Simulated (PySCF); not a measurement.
Members of one family of related compounds. Computed, not measured: TDDFT CAM-B3LYP/def2-SVPD, vertical, gas phase, core orbitals frozen in the response (PySCF). Geometries: GFN2-xTB; one conformer of each isolated species. Triplets are in the Tamm–Dancoff approximation. 'Strongest' means the level of largest summed f among the lowest 8 singlets; it needn't be the same kind of state in each. Ions are computed without counter-ions or solvent.

**Question.** Rank by computed lowest singlet excitation energy, highest first.
A. `C[NH2+]CC1CC1`
B. `C[NH2+]CCC(F)(F)F`
C. `CCC[NH2+]C`
D. `C[NH2+]CC(F)F`
E. `C[NH2+]COCC`
F. `CCCC[NH2+]C`

**Answer.** B (9.88 eV), D (9.42 eV), C (8.80 eV), F (8.66 eV), A (7.70 eV), E (7.18 eV).

```
           SMILES  S1 (eV)  gap (eV)  f (strongest)  strongest (eV)  α (au)    S1 mainly
C[NH2+]CCC(F)(F)F     9.88     12.72           0.02           10.87    55.0    H→L (86%)
    C[NH2+]CC(F)F     9.42     12.53           0.07           10.66    43.7    H→L (91%)
       CCC[NH2+]C     8.80     11.54           0.05           10.11    54.3    H→L (88%)
      CCCC[NH2+]C     8.66     11.37           0.05            9.82    65.2    H→L (91%)
    C[NH2+]CC1CC1     7.70     10.48           0.02            7.70    61.8  H-1→L (55%)
      CCOC[NH2+]C     7.18     10.14           0.03            8.39    60.1    H→L (89%)
```

H and L stand for HOMO and LUMO.

Run times: 6 timed runs behind this (TDDFT CAM-B3LYP/def2-SVPD; inputs of 14 to 20 atoms) took 27 to 95 s of wall time each (median 43 s), on one thread of Arm Neoverse V1 or Intel Xeon Platinum 8259CL. The hosts were shared with other jobs, which can slow a run.
